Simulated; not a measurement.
AlMe2(AsH2) (C2H8AlAs) was relaxed with PBE-D4 (def2-SVP) in these states: charge +1 doublet, neutral singlet. The geometries follow in no particular order.

A:

```xyz
12

Al    0.293    0.225    0.057
C     0.237    1.551   -1.350
H     0.613    1.133   -2.308
H     0.879    2.414   -1.074
H    -0.790    1.931   -1.529
C     1.049   -0.296    1.759
H     0.343   -0.071    2.588
H     1.978    0.285    1.942
H     1.296   -1.377    1.810
As   -1.368   -1.680   -0.651
H    -1.979   -2.663    0.339
H    -2.552   -1.454   -1.583
```

B:

| atom | x (Å) | y (Å) | z (Å) |
| --- | --- | --- | --- |
| Al1 | -0.106 | 0.001 | -0.132 |
| C2 | 1.785 | 0.312 | -0.595 |
| H3 | 1.943 | 0.165 | -1.687 |
| H4 | 2.476 | -0.375 | -0.064 |
| H5 | 2.099 | 1.354 | -0.376 |
| C6 | -0.654 | -1.560 | 0.937 |
| H7 | -0.166 | -1.540 | 1.936 |
| H8 | -0.317 | -2.501 | 0.448 |
| H9 | -1.748 | -1.634 | 1.098 |
| As10 | -1.825 | 1.488 | -1.079 |
| H11 | -2.526 | 1.560 | 0.292 |
| H12 | -0.960 | 2.729 | -0.777 |

Problem. Judge from the bond lengths which geometry belongs to which state (an estimate).

Solution. A is the charge +1 doublet (Al1–As10 2.625 Å, Al1–C2 1.934 Å, Al1–C6 1.934 Å); B is the neutral singlet (Al1–As10 2.462 Å, Al1–C2 1.971 Å, Al1–C6 1.970 Å).

Cost: of two timed runs behind this (PBE-D4/def2-SVP relaxation; inputs of 12 atoms), the shorter took 21 s of wall time and the longer 27 s, on 4 threads of Arm Neoverse V2. Launch command: `dft run in.yaml --threads 4 --pin off --events-out ev --progress --plain --max-ram 3916MiB`. The hosts were shared, so the times are rough. The program was a development build.
